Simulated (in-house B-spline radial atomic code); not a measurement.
Inner levels of roentgenium as electrons are removed. A shift is the extra binding of the orbital against the neutral atom ([Rn] 5f14 6d10 7s1). The density at the nucleus is averaged over the nuclear charge. Computed with a B-spline radial code for spherical atoms: Dirac-Hartree-Fock, jj configuration that fills j = l - 1/2 first, finite nuclei.

For ions that NIST doesn't list, the configuration is carried over from the isoelectronic series.

A number in brackets counts the electrons of a j subshell.

```tsv
ion	configuration	shift of 2p1/2 (eV)	shift of 2s1/2 (eV)	shift of 4p3/2 (eV)	radius of 2p1/2 (bohr)	radius of 2s1/2 (bohr)	radius of 4p3/2 (bohr)	Σ<r²> (bohr²)	change of density at nucleus (bohr⁻³)
Rg44+	[Kr] 4d10 4f14 5s2 5p1/2(2) 5p3/2(3)	1646.8	1644.62	1529.95	0.03192	0.040974	0.26676	4.3144	8374.7
Rg45+	[Kr] 4d10 4f14 5s2 5p1/2(2) 5p3/2(2)	1712.47	1709.19	1584.85	0.031918	0.040973	0.26654	4.0194	11148.1
Rg46+	[Kr] 4d10 4f14 5s2 5p1/2(2) 5p3/2(1)	1778.81	1774.4	1640.14	0.031916	0.040971	0.26632	3.7293	13966.8
Rg47+	[Kr] 4d10 4f14 5s2 5p1/2(2)	?	?	?	?	?	?	?	?
Rg48+	[Kr] 4d10 4f14 5s2 5p1/2(1)	1920.16	1914.58	1758.08	0.031913	0.040967	0.26569	3.2188	7849
Rg49+	[Kr] 4d10 4f14 5s2	1995.25	1989.65	1820.76	0.031912	0.040964	0.26528	2.9973	-1364.6
Rg50+	[Kr] 4d10 4f14 5s1	2070.92	2063.37	1883.45	0.03191	0.040963	0.26481	2.7818	-54162.8
Rg51+	[Kr] 4d10 4f14	?	?	?	?	?	?	?	?
Rg52+	[Kr] 4d10 4f5/2(6) 4f7/2(7)	2252.06	2242.94	2031.37	0.031908	0.040963	0.26332	2.4747	-105464
Rg53+	[Kr] 4d10 4f5/2(6) 4f7/2(6)	2358.28	2349.61	2116.99	0.031909	0.040964	0.26231	2.3825	-102782
Rg54+	[Kr] 4d10 4f5/2(6) 4f7/2(5)	2465.92	2457.7	2203.39	0.03191	0.040965	0.2613	2.2927	-100025
Rg55+	[Kr] 4d10 4f5/2(6) 4f7/2(4)	2574.98	2567.23	2290.58	0.031911	0.040966	0.26029	2.2053	-97194.8
Rg56+	[Kr] 4d10 4f5/2(6) 4f7/2(3)	2685.47	2678.18	2378.54	0.031912	0.040967	0.25928	2.1201	-94289.7
Rg57+	[Kr] 4d10 4f5/2(6) 4f7/2(2)	2797.37	2790.57	2467.27	0.031913	0.040968	0.25827	2.0371	-91310.1
Rg58+	[Kr] 4d10 4f5/2(6) 4f7/2(1)	?	?	?	?	?	?	?	?
Rg59+	[Kr] 4d10 4f5/2(6)	3025.44	3019.61	2647.03	0.031916	0.04097	0.25626	1.8774	-85128
Rg60+	[Kr] 4d10 4f5/2(5)	3143.94	3138.68	2739.81	0.031917	0.040971	0.2552	1.8022	-81716.1
Rg61+	[Kr] 4d10 4f5/2(4)	3263.9	3259.22	2833.35	0.031918	0.040972	0.25415	1.7289	-78226
Rg62+	[Kr] 4d10 4f5/2(3)	3385.32	3381.23	2927.65	0.031918	0.040973	0.2531	1.6574	-74657.4
Rg63+	[Kr] 4d10 4f5/2(2)	3508.2	3504.71	3022.7	0.031919	0.040974	0.25205	1.5877	-71010.2
Rg64+	[Kr] 4d10 4f5/2(1)	3632.54	3629.66	3118.51	0.03192	0.040975	0.25101	1.5196	-67284.2
Rg65+	[Kr] 4d10	3758.33	3756.07	3215.07	0.031921	0.040976	0.24997	1.4531	-63478.9
Rg66+	[Kr] 4d3/2(4) 4d5/2(5)	3889.08	3885.25	3302.89	0.031919	0.040972	0.24915	1.3746	-58709.1
```

Problem. Fill in the row of Rg47+.

Solution. shift of 2p1/2 (eV): 1845.81; shift of 2s1/2 (eV): 1840.24; shift of 4p3/2 (eV): 1695.84; radius of 2p1/2 (bohr): 0.031914; radius of 2s1/2 (bohr): 0.040969; radius of 4p3/2 (bohr): 0.26609; Σ<r²> (bohr²): 3.4441; change of density at nucleus (bohr⁻³): 16831.

Problem. Fill in the row of Rg51+.

Solution. shift of 2p1/2 (eV): 2147.27; shift of 2s1/2 (eV): 2137.72; shift of 4p3/2 (eV): 1946.54; radius of 2p1/2 (bohr): 0.031907; radius of 2s1/2 (bohr): 0.040962; radius of 4p3/2 (bohr): 0.26433; Σ<r²> (bohr²): 2.5695; change of density at nucleus (bohr⁻³): -108072.

Problem. Fill in the row of Rg58+.

Solution. shift of 2p1/2 (eV): 2910.7; shift of 2s1/2 (eV): 2904.38; shift of 4p3/2 (eV): 2556.77; radius of 2p1/2 (bohr): 0.031915; radius of 2s1/2 (bohr): 0.040969; radius of 4p3/2 (bohr): 0.25726; Σ<r²> (bohr²): 1.9562; change of density at nucleus (bohr⁻³): -88256.1.

Time and hardware: 24 timed runs behind this took 0.42 to 2.2 s of wall time each (median 0.69 s), on one thread (processor not recorded).
